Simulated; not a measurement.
Values are calculated unless marked as measured or tabulated.
Hs2+, configuration [Rn] 5f14 6d5 7s1.

Level of theory: scalar-relativistic Kohn-Sham, SCAN, spin-polarised, spherical densities, finite nucleus; open shells are filled with parallel spins first (spin-orbit coupling, left out, can overturn this in heavy ions); meta-GGA in the generalised Kohn-Sham scheme; Fermi nuclear charge, rms radius 5.97 fm (estimated from 0.836 A^(1/3) + 0.57 fm) (a radial shooting solver on a logarithmic mesh with Libxc functionals).

Energy parts (eV):
| part | energy |
|---|---|
| total | -1157316.88 |
| kinetic | 1486512.64 |
| electron-nucleus | -3041808.03 |
| Hartree | 415314.79 |
| exchange-correlation | -17336.28 |

Orbitals (lengths in bohr, moments of r in powers of bohr; r(max) is where P^2 peaks):
| orbital | occ. | eigenvalue (eV) | r(max) | <r^2> | <1/r> |
|---|---|---|---|---|---|
| 1s up | 1 | -174313.2 | 0.005801 | 0.0001598 | 170.6 |
| 1s down | 1 | -174313.2 | 0.005801 | 0.0001598 | 170.6 |
| 2s up | 1 | -34914.73 | 0.03680 | 0.002332 | 40.34 |
| 2s down | 1 | -34914.61 | 0.03680 | 0.002332 | 40.34 |
| 2p up | 3 | -26900.05 | 0.03346 | 0.002340 | 29.85 |
| 2p down | 3 | -26899.92 | 0.03346 | 0.002340 | 29.85 |
| 3s up | 1 | -9288.595 | 0.1059 | 0.01509 | 14.51 |
| 3s down | 1 | -9288.551 | 0.1059 | 0.01509 | 14.51 |
| 3p up | 3 | -7132.648 | 0.1132 | 0.01763 | 11.66 |
| 3p down | 3 | -7132.592 | 0.1132 | 0.01763 | 11.66 |
| 3d up | 5 | -5715.320 | 0.09364 | 0.01499 | 10.55 |
| 3d down | 5 | -5715.215 | 0.09365 | 0.01499 | 10.55 |
| 4s up | 1 | -2615.748 | 0.2348 | 0.06766 | 6.347 |
| 4s down | 1 | -2615.577 | 0.2348 | 0.06766 | 6.346 |
| 4p up | 3 | -1915.773 | 0.2594 | 0.08379 | 5.275 |
| 4p down | 3 | -1915.646 | 0.2594 | 0.08378 | 5.275 |
| 4d up | 5 | -1373.416 | 0.2621 | 0.09050 | 4.730 |
| 4d down | 5 | -1373.253 | 0.2621 | 0.09049 | 4.730 |
| 4f up | 7 | -855.7398 | 0.2222 | 0.08295 | 4.375 |
| 4f down | 7 | -855.5673 | 0.2222 | 0.08294 | 4.375 |
| 5s up | 1 | -663.5012 | 0.4710 | 0.2664 | 2.975 |
| 5s down | 1 | -663.0575 | 0.4709 | 0.2666 | 2.975 |
| 5p up | 3 | -434.4579 | 0.5351 | 0.3511 | 2.476 |
| 5p down | 3 | -434.1606 | 0.5353 | 0.3512 | 2.475 |
| 5d up | 5 | -240.3656 | 0.5896 | 0.4578 | 2.107 |
| 5d down | 5 | -240.0854 | 0.5899 | 0.4569 | 2.108 |
| 5f up | 7 | -62.7478 | 0.6683 | 0.7592 | 1.626 |
| 5f down | 7 | -62.0037 | 0.6675 | 0.7433 | 1.637 |
| 6s up | 1 | -123.8688 | 0.9573 | 1.190 | 1.306 |
| 6s down | 1 | -122.0933 | 0.9553 | 1.174 | 1.317 |
| 6p up | 3 | -67.5555 | 1.165 | 1.887 | 0.9989 |
| 6p down | 3 | -64.7133 | 1.158 | 1.845 | 1.011 |
| 6d up | 5 | -24.6454 | 1.558 | 4.024 | 0.6755 |
| 7s up | 1 | -25.0931 | 2.238 | 6.804 | 0.5126 |

The highest occupied level is 6d up at -24.645 eV. The density falls to 0.001 e/bohr^3 at r = 3.95 bohr. Summed over all electrons, <r^2> = 61.22 bohr^2, which gives a Langevin (diamagnetic) susceptibility term of -48.5 x 10^-6 cm^3/mol. The electron density at the nucleus is 2.819e+07 e/bohr^3 (large components only). The spin density at the nucleus is 1180 e/bohr^3 (1s 2, 2s -2, 3s 4, 4s 19, 5s 14, 6s -191, 7s 1333).

Empty levels of this run are not shown, since the potential may be unsettled where no density lies.

The run behind this needed 0.35 s of wall time on one thread (processor not recorded).
